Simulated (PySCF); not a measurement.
Mapped SMILES: `[CH3:1][O:2][CH2:3][CH2:4][C:5]([F:6])([F:7])[F:8]`; H(Xn) means a hydrogen on atom n.

[PySCF 2.14: PBE0-D3(BJ)/def2-SVP geometry; NMR shieldings at KT2/pcSseg-1/GIAO; spin–spin couplings from B3LYP/pcJ-1 (spin–dipole term only in couplings to heteroatoms); relativity neglected; equivalent nuclei averaged; no solvent model; single conformer]

Question: List the cross peaks expected in HSQC, COSY and HMBC spectra.

Answer: 

HSQC (one-bond C–H):
| δH | δC | $^{1}J$(C,H) (Hz) |
| --- | --- | --- |
| 3.45 (H(C1)) | 60.5 (C1) | 146 |
| 3.33 (H(C3)) | 69.3 (C3) | 144 |
| 2.10 (H(C4)) | 37.4 (C4) | 137 |

COSY cross peaks (|J| ≥ 2 Hz):
| δH | δH | abs. J (Hz) | bonds |
| --- | --- | --- | --- |
| 3.33 (H(C3)) | 2.10 (H(C4)) | 8.4 | 3 |

HMBC (two and three bonds, |J| ≥ 2.5 Hz):
| δH | δC [abs. J in Hz] |
| --- | --- |
| 3.45 (H(C1)) | 69.3 (C3) [6.6] |
| 3.33 (H(C3)) | 37.4 (C4) [2.6] |
| 2.10 (H(C4)) | 130.7 (C5) [6.4], 69.3 (C3) [6.0] |

Shifts are taken against calculated references (same method and geometry level): $^{1}$H (31.18 ppm), $^{13}$C (183.22 ppm) against TMS.

Short H···H contacts in this conformer between protons four or more bonds apart (candidates for NOE cross peaks, intensity ∝ r⁻⁶): H(C1)···H(C3) 2.43 Å.

Common functionals overestimate the size of one-bond C–F couplings by tens of Hz; these are unscaled. Unscaled 3J(H,H) at this level run about 10 % above measured values. Shifts are as computed. Against solution values, carbons near 30 ppm lie about +2 ppm off and those near 130 ppm about -5 ppm. Of 1211 compounds with measured shifts, 218 miss one by over three times the rms of a fit or turn the order of signals round; such compounds aren't used in these exercises. Across freely rotating sp3–sp3 bonds, 3J(H,H) is taken as (2 J gauche + J anti)/3 from the one conformer, which assumes equal rotamer populations.

Wall-clock times with 15 atoms in the input: KT2/pcSseg-1 NMR shielding, 45 s; B3LYP/pcJ-1 indirect spin-spin coupling, 2.2 min. They ran on one thread (processor not recorded). Each time covers all that its run computed.
